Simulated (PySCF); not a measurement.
C₅H₁₁FSi.
Z-matrix (Å and degrees, GFN2-xTB geometry), rows numbered from 1:
```
C 
Si  1  1.9048
C   2  1.9006  1  109.70
C   2  1.8921  1  109.83  3  -117.81
C   4  1.3257  2  127.06  1   -66.86
C   5  1.4930  4  125.03  2     0.56
F   6  1.3772  5  110.55  4  -143.96
H   1  1.0866  2  111.26  3    62.11
H   1  1.0857  2  111.58  3  -177.87
H   1  1.0859  2  111.20  3   -57.69
H   2  1.4747  1  109.77  3   120.46
H   3  1.0857  2  111.35  1   179.09
H   3  1.0856  2  111.18  1    59.23
H   3  1.0865  2  111.52  1   -60.71
H   4  1.0832  2  116.31  1   112.40
H   5  1.0840  4  121.66  2  -179.93
H   6  1.0984  5  110.88  4    98.84
H   6  1.0932  5  112.21  4   -24.33
```

Method: TDDFT CAM-B3LYP/def2-SVPD, vertical, gas phase, core orbitals frozen in the response in PySCF.

```csv
state,E (eV),E (kJ/mol),λ (nm),f,"main configurations (H = HOMO, L = LUMO)"
S1,6.57,634,188.7,0.0069,H-1→L (86%)
S2,6.77,653,183.1,0.337,H→L (92%)
S3,7.56,730,164.0,0.035,"H→L+1 (40%), H→L+3 (23%), H→L+2 (15%)"
S4,7.69,742,161.1,0.018,H-2→L (86%)
S5,8.02,774,154.5,0.030,"H→L+3 (50%), H→L+1 (31%)"
S6,8.10,781,153.1,0.051,"H-3→L (52%), H→L+2 (23%)"
S7,8.16,787,152.0,0.033,"H→L+2 (50%), H→L+4 (21%), H-3→L (14%)"
S8,8.28,799,149.7,0.0070,"H→L+4 (42%), H-3→L (24%), H→L+1 (12%)"
```

Triplets (Tamm–Dancoff): T1 4.18 eV, H→L (82%); T2 6.03 eV, H-1→L (88%); T3 7.39 eV, H→L+1 (32%), H→L+3 (22%), H→L+2 (15%).

The lowest singlet lies at 6.57 eV (189 nm, vacuum ultraviolet) and is weak; its leading configuration is HOMO-1→LUMO (86%). The most intense listed level is S2 at 6.77 eV (183 nm, f = 0.337), 0.20 eV above S1. Löwdin shares by element: HOMO carbon 78% or more (atoms not listed hold the other 22%); LUMO carbon 60% or more, silicon 12% (atoms not listed hold the other 28%). Weighted by f, the mean energy of these states is 7.17 eV. The oscillator strengths of these states sum to 0.518; summed over the whole spectrum of an exact calculation they would give the number of electrons, 64 (Thomas–Reiche–Kuhn). The listed states span 1.71 eV, and the widest gap between neighbours is 0.79 eV (S2 to S3). Singlets were solved by full linear response, triplets in the Tamm–Dancoff approximation.

One conformer stands for the species.

The TDDFT CAM-B3LYP/def2-SVPD run behind this (18 atoms in its input) took 1.8 min (wall time) on one thread of Arm Neoverse N1, with a peak memory of 1.1 GiB. The host was shared, so the time is rough.
